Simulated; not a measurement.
`C[BH][Zn][OH]` + H₂ → `[BH2][Zn][OH]` + CH₄ at 600 K and 1 bar (hydrogenolysis of a B–C bond).

Computed with an electronic-structure code on PBE0-D4/def2-TZVP structures; ΔE is electronic, products minus reactants. CBS: MP2 limit from def2 TZ/QZ plus the TZ coupled-cluster correction, frozen cores. This one scheme is used for every species. Scalar relativity is left out up to krypton. One conformer a species, not always the lowest.

```json
{"species": "`C[BH][Zn][OH]`", "CCSD(T)/CBS energy (Eh)": "-1919.40762", "H − E (kJ/mol)": "216.9", "S (J/(mol·K))": "427.7"}
{"species": "H₂", "CCSD(T)/CBS energy (Eh)": "-1.17544", "H − E (kJ/mol)": "43.9", "S (J/(mol·K))": "150.8"}
{"species": "`[BH2][Zn][OH]`", "CCSD(T)/CBS energy (Eh)": "-1880.12839", "H − E (kJ/mol)": "127.8", "S (J/(mol·K))": "363.2"}
{"species": "CH₄", "CCSD(T)/CBS energy (Eh)": "-40.46206", "H − E (kJ/mol)": "140.4", "S (J/(mol·K))": "215.7"}
```

H − E and S are ideal-gas, rigid-rotor, harmonic terms from PBE0-D4/def2-TZVP, for one conformer and one mirror image of each species. For small species the MP2-based limit differs from directly extrapolated CCSD(T) by up to some mEh (0.8 for H₂); such offsets cancel only in part. 1 Eh = 2625.50 kJ/mol, R = 8.31446 J/(mol·K).

By hand: ΔE, ΔH, ΔS and ΔG.

ΔE = (-1880.12839) + (-40.46206) − (-1919.40762) − (-1.17544) = -0.00739 Eh = -19.4 kJ/mol. Δ(H − E) = 127.8 + 140.4 − 216.9 − 43.9 = 7.4, so ΔH = -12.0 kJ/mol. ΔS = 363.2 + 215.7 − 427.7 − 150.8 = 0.4 J/(mol·K). ΔG = -12.0 − 600 × (0.4)/1000 = -12.2 kJ/mol.

By hand: the equilibrium constant, and the temperature at which ΔG would vanish if ΔH and ΔS stayed fixed.

log₁₀ K = −ΔG/(RT ln 10) = 1.1. ΔH and −TΔS have one sign here, so there is no such temperature. One of them is within its doubt of zero, so this could turn.

The number of gas molecules stays the same, so ΔS is small and ΔH decides. A doubt of 5 kJ/mol in ΔE shifts log₁₀ K by 0.4 here. Other conformers and mirror images would add mixing entropy, several J/(mol·K) or more a flexible species. These are equilibria of isolated gas molecules and say nothing of rates. Largest T1 diagnostic: 0.017 (customary marks: 0.02 for closed shells, 0.045 for open ones).

Wall times of runs on species here (2 to 9 atoms): PBE0-D4/def2-TZVP relaxation (4 runs), 0.15 to 36 s each; PBE0-D4/def2-TZVP vibrational analysis (4 runs), 0.15 to 66 s each. They ran on 2 to 4 threads of Arm Neoverse V1 or Intel Xeon Platinum 8488C (where recorded). Some hosts were shared, so the times are rough. The program was a development build.
